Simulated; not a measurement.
The numbers below are computed, except where a source is named.
Isoelectronic series with 58 electrons, all held in the configuration [Xe] 4f1 5d1 6s2, which need not be the ground one along the series. Level of theory: scalar-relativistic Kohn-Sham, SCAN, spin-polarised, spherical densities, finite nucleus; open shells are filled with parallel spins first (spin-orbit coupling, left out, can overturn this in heavy ions); meta-GGA in the generalised Kohn-Sham scheme; Fermi nuclear charge, rms radius of each element as measured or else 0.836 A^(1/3) + 0.57 fm (a radial shooting solver on a logarithmic mesh with Libxc functionals). Total energies (hartree) and mean radii <r> (bohr):

ion,E (hartree),5d up,6s down,6s up,4f up
Ce,-8861.6186,2.921,4.580,4.197,1.113
Cf40+,-31808.4103,0.5627,0.8071,0.8050,0.2753
Fm42+,-33451.5998,0.5435,0.7769,0.7748,0.2667
No44+,-35153.3264,0.5257,0.7484,0.7464,0.2586

5d up drops below 6s up between Ce and Cf40+.

Time and hardware: 4 timed runs behind this took 0.53 to 0.77 s of wall time each, on one thread (processor not recorded).
